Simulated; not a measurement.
Reactions of BH$_{4}$NSSi (`SB1N[SiH2]1`).

Computed with an electronic-structure code on PBE0-D4/def2-TZVP structures; ΔE is electronic, products minus reactants. CCSD(T)/CBS adds triple-zeta CCSD(T) − MP2 to the extrapolated MP2 energy (def2 sets, frozen cores). DFT in def2-TZVPP. B3LYP here is the variant with VWN-RPA as its local correlation; programs differ in this. def2 core potentials past Kr. For Br, Ge, In, Sn, Te, Zr outer-core shells are correlated without core-valence functions, which leaves a few kJ/mol of doubt a bond. Scalar relativity is left out up to krypton. One conformer a species, not always the lowest.

```csv
reaction,PBE0-D4 (kcal/mol),B3LYP-D4 (kcal/mol),r2SCAN-D4 (kcal/mol),CCSD(T)/CBS(def2) (kcal/mol)
`SB1N[SiH2]1` + `C[SiH2][GeH2][F]` → `C[SiH2]B1N[SiH2]1` + `[F][GeH2][SH]`,8.0,7.9,7.8,6.7
`SB1N[SiH2]1` + `OC(=S)[TeH]` → `[TeH]B1N[SiH2]1` + `OC(=S)S`,-4.7,-3.2,-3.7,-3.9
`SB1N[SiH2]1` + `[F][Zr]([F])([F])[Cl]` → `ClB1N[SiH2]1` + `[F][Zr]([F])([F])[SH]`,13.5,13.6,13.7,13.3
`SB1N[SiH2]1` + `CB(O[SiH3])O[SiH3]` → `[SiH3]OB1N[SiH2]1` + `CB(S)O[SiH3]`,3.1,3.2,3.2,3.1
`SB1N[SiH2]1` + `[F][In]([F])[SH]` → `FB1N[SiH2]1` + `[F][In]([SH])[SH]`,-22.0,-22.0,-21.4,-21.6
`SB1N[SiH2]1` + `[OH][In]([F])[Br]` → `OB1N[SiH2]1` + `[F][In]([SH])[Br]`,-25.6,-25.5,-24.6,-24.1
`SB1N[SiH2]1` + `C[SiH2][SnH2][CH3]` → `CB1N[SiH2]1` + `[CH3][SnH2][SiH2]S`,-0.4,-0.3,-0.1,-0.6
```

Largest T1 diagnostic: 0.018, for `[F][Zr]([F])([F])[SH]`.

Wall-clock times of runs on species here (5 to 15 atoms): PBE0-D4/def2-TZVPP single point (22 runs), 1.1 to 4.5 s each on 2 to 4 threads, plus one NVIDIA H100 GPU for 2 of the runs; PBE0-D4/def2-TZVP vibrational analysis (17 runs), 33 s to 3.1 min each on 2 to 4 threads. They ran on various AMD EPYC, Arm Neoverse and Intel Xeon processors (where recorded). Some hosts and some GPUs were shared, so the times are rough. The program was a development build.
